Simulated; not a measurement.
In(OEt2)F3 (C4H10F3InO) was relaxed with PBE-D4 (def2-SVP) in these states: charge +1 doublet, neutral singlet. The geometries follow in no particular order.

In the def2 sets In takes a core potential; there is no spin–orbit coupling.

A:

```xyz
19

In   -1.862   -1.084   -1.223
O    -0.281    0.035    0.029
C     1.012   -0.290   -0.383
C     1.478   -1.663   -0.059
C    -0.560    1.463    0.394
C    -0.189    1.711    1.835
H     1.707    0.571   -0.368
H     0.564   -0.492   -1.975
H     1.742   -1.720    1.026
H     0.710   -2.444   -0.246
H     2.393   -1.908   -0.632
H     0.007    2.091   -0.324
H    -1.641    1.584    0.188
H     0.895    1.569    2.017
H    -0.432    2.765    2.080
H    -0.764    1.062    2.524
F    -0.187   -0.727   -2.647
F    -3.057    0.427   -1.401
F    -1.533   -2.951   -0.833
```

B:

```xyz
19

In    0.104   -0.817    2.289
O    -0.020   -0.225    0.100
C    -0.102    1.222   -0.065
C    -1.475    1.681    0.382
C     0.989   -0.901   -0.709
C     0.493   -1.150   -2.121
H     0.074    1.452   -1.136
H     0.712    1.676    0.541
H    -2.264    1.285   -0.286
H    -1.702    1.338    1.414
H    -1.522    2.788    0.369
H     1.924   -0.298   -0.688
H     1.177   -1.852   -0.171
H     0.294   -0.210   -2.673
H     1.262   -1.712   -2.688
H    -0.436   -1.754   -2.108
F     1.508    0.532    2.664
F     0.681   -2.673    1.903
F    -1.696   -0.383    2.984
```

Problem. Judge from the bond lengths which geometry belongs to which state (an estimate).

Solution. A is the charge +1 doublet (C3–H8 1.666 Å, In1–F17 2.228 Å, O2–C3 1.395 Å); B is the neutral singlet (C3–H8 1.112 Å, In1–F17 1.982 Å, O2–C3 1.459 Å).

Time and hardware: of two timed runs behind this (PBE-D4/def2-SVP relaxation; inputs of 19 atoms), the shorter took 25 s of wall time and the longer 35 s, on one NVIDIA H100 GPU, with 2 threads of AMD EPYC 7R13. Launch command: `dft run in.yaml --threads 2 --pin off --events-out ev --progress --plain --max-ram 31744MiB --backend cuda --devices 0, --max-vram 18GiB`. The hosts and some GPUs were shared, so the times are rough. The program was a development build.
